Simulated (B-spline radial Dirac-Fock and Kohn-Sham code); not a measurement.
**Core and valence levels of Sg²⁺**

System: the Sg²⁺ ion in the configuration [Rn] 5f14 6d3 7s1 (predicted ground configuration); nuclear rms radius 5.9666 fm (A = 269).

Level of theory: multi-electron Dirac-Fock with separately optimised hole states, Breit and Lamb-shift corrections added in first order; a radial finite-basis atomic code. Electron correlation is not included. Energies are counted from the vacuum level. Subshells whose hole state is unreliable or did not converge are left out.

All terms are in eV, carry their sign (relaxation lowers the binding energy) and add up to the binding energy; ⟨r⟩ is the mean radius of the orbital in the initial state.

| subshell | −ε (Koopmans) | relaxation | Breit | QED | binding energy | ⟨r⟩ (bohr) |
| --- | --- | --- | --- | --- | --- | --- |
| K (1s) | 166113.3 | -122.73 | -799.38 | -429.32 | 164761.8 | 0.011 |
| L1 (2s) | 33104.5 | -73.74 | -107.83 | -78.53 | 32844.4 | 0.045 |
| L2 (2p1/2) | 32085.4 | -80.98 | -179.51 | -12.81 | 31812.1 | 0.035 |
| L3 (2p3/2) | 24108.3 | -71.04 | -82.81 | -11.48 | 23943.0 | 0.048 |
| M1 (3s) | 8838.3 | -43.50 | -22.77 | -18.12 | 8753.9 | 0.118 |
| M2 (3p1/2) | 8364.6 | -45.59 | -38.01 | -3.50 | 8277.5 | 0.109 |
| M3 (3p3/2) | 6445.4 | -40.12 | -16.41 | -3.32 | 6385.5 | 0.131 |
| M4 (3d3/2) | 5720.5 | -44.49 | -15.74 | 1.07 | 5661.4 | 0.112 |
| M5 (3d5/2) | 5372.8 | -42.85 | -10.49 | 0.28 | 5319.7 | 0.118 |
| N1 (4s) | 2504.2 | -22.50 | -5.73 | -5.06 | 2470.9 | 0.253 |
| N2 (4p1/2) | 2278.7 | -22.88 | -9.67 | -0.86 | 2245.3 | 0.249 |
| N3 (4p3/2) | 1738.8 | -19.96 | -3.52 | -0.86 | 1714.5 | 0.289 |
| N4 (4d3/2) | 1388.2 | -20.58 | -2.97 | 0.33 | 1365.0 | 0.281 |
| N5 (4d5/2) | 1295.7 | -19.80 | -1.63 | 0.12 | 1274.4 | 0.293 |
| N6 (4f5/2) | 834.7 | -21.26 | -0.45 | 0.35 | 813.4 | 0.273 |
| N7 (4f7/2) | 808.5 | -20.84 | 0.16 | 0.26 | 788.1 | 0.278 |
| O1 (5s) | 640.9 | -10.45 | -1.44 | -1.40 | 627.7 | 0.510 |
| O2 (5p1/2) | 542.5 | -10.13 | -2.39 | -0.20 | 529.8 | 0.523 |
| O3 (5p3/2) | 396.9 | -8.33 | -0.69 | -0.20 | 387.7 | 0.603 |
| O4 (5d3/2) | 251.6 | -7.57 | -0.45 | 0.10 | 243.7 | 0.650 |
| O5 (5d5/2) | 229.9 | -7.10 | -0.14 | 0.05 | 222.7 | 0.677 |
| O6 (5f5/2) | 61.30 | -5.26 | 0.12 | 0.08 | 56.24 | 0.845 |
| O7 (5f7/2) | 57.38 | -5.02 | 0.21 | 0.06 | 52.63 | 0.868 |
| P2 (6p1/2) | 89.08 | -2.54 | -0.42 | -0.03 | 86.09 | 1.186 |
| P3 (6p3/2) | 61.38 | -1.64 | -0.08 | -0.02 | 59.65 | 1.433 |
| P4,5 (6d) | 24.61 | -0.66 | 0.00 | 0.02 | 23.97 | 2.095 |
| Q1 (7s) | 24.38 | -0.24 | -0.03 | -0.04 | 24.07 | 2.744 |

For the deepest level, K (1s), the Breit terms make up -0.485 % of the binding energy, QED -0.261 % and orbital relaxation -0.074 %.

Spin-orbit splittings: 2p 7869.1 eV, 3p 1892.0 eV, 3d 341.6 eV, 4p 530.8 eV, 4d 90.59 eV, 4f 25.30 eV, 5p 142.1 eV, 5d 21.03 eV.

Going to the tabulated ground configuration of the next ion removes an electron from Q1 (7s), computed at 24.07 eV. NIST lists 25.8 ± 0.5 eV as the ionisation energy of this species (semi-empirical), +1.73 eV from the computed value. Where a p, d or f shell is open in either ion the computed value averages over both j values and all terms, while the table refers to the lowest levels; that difference holds spin-orbit splitting (largest in heavy or highly charged ions), term energies where several electrons share open shells, and correlation, and it can reach 10 % or more.
